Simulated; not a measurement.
A structure relaxed at PBE-D4/def2-SVP, charge -2, quartet:

Cartesian coordinates in Å:
```
Co 0.8985 -0.5621 -0.6127
N -1.1145 -1.0060 -0.0889
C -2.1170 -0.4961 -0.8415
C -3.4597 -0.8286 -0.6293
C -3.7919 -1.7302 0.4004
C -2.7418 -2.2633 1.1727
C -1.4233 -1.8795 0.8984
H -1.7857 0.1904 -1.6403
H -4.2368 -0.3857 -1.2729
H -4.8400 -2.0152 0.5912
H -2.9409 -2.9795 1.9871
H -0.5420 -2.2487 1.4553
N 0.6589 1.2928 0.4016
C 0.7912 1.3275 1.7479
C 0.7536 2.5222 2.4760
C 0.5761 3.7404 1.7919
C 0.4485 3.6961 0.3901
C 0.4957 2.4596 -0.2656
H 0.9428 0.3401 2.2183
H 0.8685 2.4943 3.5715
H 0.5453 4.6993 2.3358
H 0.3151 4.6188 -0.1987
H 0.4034 2.3343 -1.3606
O 0.7798 -2.0593 -1.9824
C 0.5698 -1.7310 -3.2198
O 0.5129 -2.5035 -4.1854
C 0.3573 -0.1755 -3.4403
O 0.1960 0.2921 -4.5728
O 0.3455 0.5080 -2.3271
O 1.3953 -1.5961 1.1407
C 2.6747 -1.7201 1.3733
O 3.1798 -2.4005 2.2728
C 3.5771 -0.8639 0.3896
O 4.8031 -0.8234 0.5563
O 2.9046 -0.2477 -0.5325
```

(1) Give its formula, name or SMILES and point group.

(2) Summarise the bond lengths by kind (pairs closer than 1.2 times the sum of covalent radii, bridged metal pairs left out).

Answers

(1) cis-[Co(py)2(ox)2]2- (C₁₄H₁₀CoN₂O₈²⁻). Point group C2 (tolerance 0.1 Å).

(2) 10 × C–C 1.40 to 1.59 Å; 8 × C–O 1.24 to 1.31 Å; 4 × C–N 1.35 Å; 4 × Co–O 2.03 to 2.10 Å; 2 × Co–N 2.13 Å; 10 × C–H 1.10 to 1.11 Å. The metal has 6 neighbours: N 2.13 Å, N 2.13 Å, O 2.03 Å, O 2.10 Å, O 2.10 Å, O 2.03 Å.

Single mean-field runs in def2-SVP are fitted with def2-universal-jkfit. A multiply charged anion in the gas phase is held together partly by the finite basis. The charge -2 quartet is spin-contaminated (final ⟨S²⟩ up to 3.97, 3.75 for a pure state). The highest occupied level of the charge -2 quartet lies above zero (up to 2.91 eV). Energy differences disagree on whether the electron is bound (positive means bound): 0.23 eV (vertical, against the charge -1 quintet, at PBE0-D4/def2-TZVP), but -0.27 eV at LDA (SPW92)/def2-TZVP. At PBE-D4/def2-SVP a doublet of charge -2 lies 0.59 eV below the quartet, each at its own geometry.

Run time: the PBE-D4/def2-SVP relaxation behind this (35 atoms in its input) needed 3.7 min (wall time) on one NVIDIA H100 GPU, with 2 threads of AMD EPYC 7R13. Command: `dft run in.yaml --threads 2 --pin off --events-out ev --progress --plain --max-ram 32768MiB --backend cuda --devices 0, --max-vram 18GiB`. The host and GPU were shared with other jobs. The program was a development build.
